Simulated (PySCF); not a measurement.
C2H10BN, SMILES [BH3]<-N(C)C (connectivity only; charge and spin as stated), neutral, multiplicity 1. Atoms are numbered in the order given.

```xyz
14

B      1.5799     0.1163     0.0000
H      2.0563    -0.3619    -1.0214
H      1.5670     1.3416     0.0000
H      2.0563    -0.3619     1.0214
C     -0.7016     0.1001    -1.2236
N     -0.0004    -0.3375     0.0000
C     -0.7016     0.1001     1.2236
H     -1.7494    -0.2412    -1.2278
H     -0.6699     1.1970    -1.2655
H     -0.1705    -0.2952    -2.0977
H      0.0233    -1.3601     0.0000
H     -1.7494    -0.2412     1.2278
H     -0.6699     1.1970     1.2655
H     -0.1705    -0.2952     2.0977
```
Charge 0, spin multiplicity 1.

Geometry: B3LYP-D3(BJ)/def2-SVP. The isomer is the one that the SMILES or the coordinates give; other isomers of the formula were not compared. The values are those of a single conformer.

Method: PySCF with PBE/def2-TZVP.

ESP charges are fitted to the potential on shells at 1.4 to 2.0 van der Waals radii. Atomic charges (e):

```
atom    IAO  ESP fit  Mulliken  Löwdin  meta-Löwdin
----  -----  -------  --------  ------  -----------
B1    -0.42    -0.24     -0.33   -0.76        -0.45
H2        …    -0.10     -0.04    0.04        -0.02
H3        …    -0.07     -0.04    0.05        -0.02
H4        …    -0.10     -0.04    0.04        -0.02
C5    -0.33    -0.54     -0.27   -0.28        -0.25
N6    -0.12     0.21     -0.08    0.19        -0.03
C7    -0.33    -0.54     -0.27   -0.28        -0.25
H8        …     0.16      0.12    0.12         0.11
H9        …     0.21      0.15    0.14         0.14
H10       …     0.19      0.16    0.13         0.14
H11       …     0.26      0.23    0.22         0.25
H12       …     0.16      0.12    0.12         0.11
H13       …     0.21      0.15    0.14         0.14
H14       …     0.19      0.16    0.13         0.14
```

Some entries are withheld; supply them. (The exact figures need the calculation; the answer reports its results.)


- H2, IAO: -0.02
- H3, IAO: -0.02
- H4, IAO: -0.02
- H8, IAO: 0.14
- H9, IAO: 0.17
- H10, IAO: 0.17
- H11, IAO: 0.29
- H12, IAO: 0.14
- H13, IAO: 0.17
- H14, IAO: 0.17

Computed Mayer and Wiberg (Löwdin basis) orders of the bonds:
| bond | Mayer | Wiberg |
|---|---|---|
| B1–H2 | 0.98 | 0.92 |
| B1–H3 | 0.97 | 0.92 |
| B1–H4 | 0.98 | 0.92 |
| B1–N6 | 0.71 | 1.00 |
| C5–N6 | 0.95 | 1.22 |
| N6–C7 | 0.95 | 1.22 |
| C5–H8 | 0.96 | 0.92 |
| C5–H9 | 0.96 | 0.90 |
| C5–H10 | 0.96 | 0.91 |
| N6–H11 | 0.90 | 0.80 |
| C7–H12 | 0.96 | 0.92 |
| C7–H13 | 0.96 | 0.90 |
| C7–H14 | 0.96 | 0.91 |
